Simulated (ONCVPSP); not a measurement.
**PBEsol ONCV dataset for Lr, scalar-relativistic all-electron reference.**

- Element: Lr (Z = 103)
- Generator: ONCVPSP 4.0.1
- Type: optimised norm-conserving Vanderbilt (ONCV)
- Functional: PBEsol
- Relativity: scalar-relativistic
- Frozen core: [Xe] 4f14
- Valence charge: 35
- Reference configuration: 5d10 5f13.5 6s2 6p6 6d0.5 7s2 7p1
- Partial waves: 6s+7s: rc 2.20 bohr, ncon 3, nbas 6, qcut 6.5 1/bohr, 2 projectors; 6p+7p: rc 2.05 bohr, ncon 4, nbas 8, qcut 6.1 1/bohr, 3 projectors, debl 2 Ha; 5d+6d: rc 1.20 bohr, ncon 3, nbas 8, qcut 10.7 1/bohr, 2 projectors; 5f: rc 1.00 bohr, ncon 4, nbas 7, qcut 9.8 1/bohr, 2 projectors, debl 1.3 Ha
- Local potential: polynomial inside 0.65 bohr (lpopt 5, dvloc0 0 Ha)
- Core correction: Teter function, fcfact 2, rcfact 1.2

All-electron outer shells of the reference configuration (PBEsol, scalar-relativistic, ld1.x):

```
shell  level (eV)  outermost node (bohr)  outermost maximum (bohr)
   5s     -505.67                   0.31                      0.51
   5p     -325.06                   0.34                      0.58
   5d     -163.68                   0.36                      0.64
   6s      -76.03                   0.62                      1.07
   6p      -34.08                   0.72                      1.30
   5f      -16.98                   0.35                      0.76
   7s       -6.97                   1.39                      2.76
   6d       -3.62                   0.85                      1.97
   7p       -1.98                   1.82                      4.12
```

Question: Estimate the cutoffs (Ha) at which the residual kinetic energy of the hardest occupied pseudo-wave falls to 1 and 0.1 mHa per electron.

Answer: 202 Ha and 265 Ha.

Question: Does the potential have ghost states?

Answer: Ghosts flagged at negative energy: s at -1058.6 eV, s at -52.2 eV, p at -549.9 eV; GHOST(+) flagged for p at 290.2 eV, d at 315.0 eV. A true bound ghost makes a file unfit for plane-wave use.

Question: Which valence shell sets the plane-wave cutoff?

Answer: 5f: 202 Ha for 1 mHa per electron, against 53 Ha for 5d.

Question: Tests: 5d10 5f14 6s2 6p6 6d0 7s2 7p1; 5d10 5f14 6s2 6p6 6d0 7s2 7p0; 5d10 5f14 6s2 6p6 6d0 7s1 7p0; 5d10 5f14 6s2 6p6 6d0 7s2 7p0.5. Which has the largest error in its energy relative to the reference configuration, and how large is it?

Answer: 5d10 5f14 6s2 6p6 6d0 7s1 7p0, with -26 meV (all-electron minus pseudo) on +12.49 eV.

The ONCVPSP run behind this needed 7.8 s of wall time on one thread (processor not recorded).
